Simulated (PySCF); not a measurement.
Simulated absorption spectrum

C5H5Cl2F.
Structure used (GFN2-xTB), in Å, numbered top down from 1:
```
atom  x, y, z in Å
C1     2.564    0.399   -0.610
C2     1.579   -0.050    0.162
C3     0.186    0.102   -0.178
C4    -0.828   -0.336    0.571
F5    -0.606   -0.974    1.743
C6    -2.280   -0.206    0.265
Cl7   -2.750    1.514    0.148
Cl8   -2.676   -1.016   -1.277
H9     2.366    0.904   -1.541
H10    3.597    0.276   -0.339
H11    1.792   -0.555    1.094
H12   -0.058    0.604   -1.102
H13   -2.890   -0.663    1.047
```

Computed with TDDFT wB97X-D/def2-SVPD, vertical, gas phase, core orbitals frozen in the response (PySCF).

Computed states:

```csv
state,E (eV),f
S1,5.22,0.629
S2,5.93,0.0015
S3,6.58,0.012
S4,6.63,0.0001
S5,6.88,0.056
S6,6.91,0.0049
S7,7.09,0.026
S8,7.16,0.0067
```

Broadening: Gaussians 0.3 eV wide at half height, area fixed by f = 4.319×10⁻⁹ ∫ε dν̃. The cross-section is σ = 3.8235×10⁻²¹ ε cm², given in Mb (10⁻¹⁸ cm²). The width is an assumption, not a result. The curve ends short of the highest state used, and states not computed would add to its high-energy end.

Q: What does the envelope look like, and where are its maxima?

A: 
(λ (nm), σ (Mb)): (189.0, 4.76), (192.1, 2.49), (195.2, 0.78), (198.3, 0.16), (201.4, 0.11), (204.4, 0.28), (207.5, 0.47), (210.6, 0.48), (213.7, 0.32), (216.8, 0.22), (219.9, 0.93), (223.0, 5.68), (226.1, 23.85), (229.2, 68.35), (232.3, 137.54), (235.4, 199.61), (238.5, 214.12), (241.6, 173.66), (244.7, 108.77), (247.8, 53.64), (250.9, 21.21), (254.0, 6.84), (257.0, 1.91), (260.1, 0.43)

Maxima: 238 nm (5.22 eV), ε about 57000, made up of S1 (100%); 209 nm (5.93 eV), ε about 130, made up of S2 (100%) (ε in L mol⁻¹ cm⁻¹; maxima over ε = 5, shares over 10%). At its high-energy end, 6.56 eV, the curve is still rising (ε about 1200, from S3 and S5).

Q: Does any computed singlet lie in the visible range?

A: No computed singlet lies in the visible range (380 to 750 nm); the lowest, at 238 nm, stands 1.95 eV above its violet end (3.26 eV); a Tamm–Dancoff triplet lies at 417 nm, without intensity as long as spin–orbit coupling is left out.

Q: What would ε be at 5.22 eV, the highest of these maxima, with half the width (0.15 eV)?

A: About 113000 L mol⁻¹ cm⁻¹ against 56500, a factor of about 2.00; a lone state at its own centre would give exactly 2.

Q: On this curve, what absorbance would a 10⁻⁴ mol/L sample give at 254 nm over a 1 cm path?

A: 254 nm is 4.881 eV, where ε is about 1800 L mol⁻¹ cm⁻¹, so A = ε c l ≈ 0.18 (Beer–Lambert, with the gas-phase spectrum and the assumed width).

One conformer stands for the species.

Cost: the TDDFT wB97X-D/def2-SVPD run behind this (13 atoms in its input) took 40 s on one thread (processor not recorded).
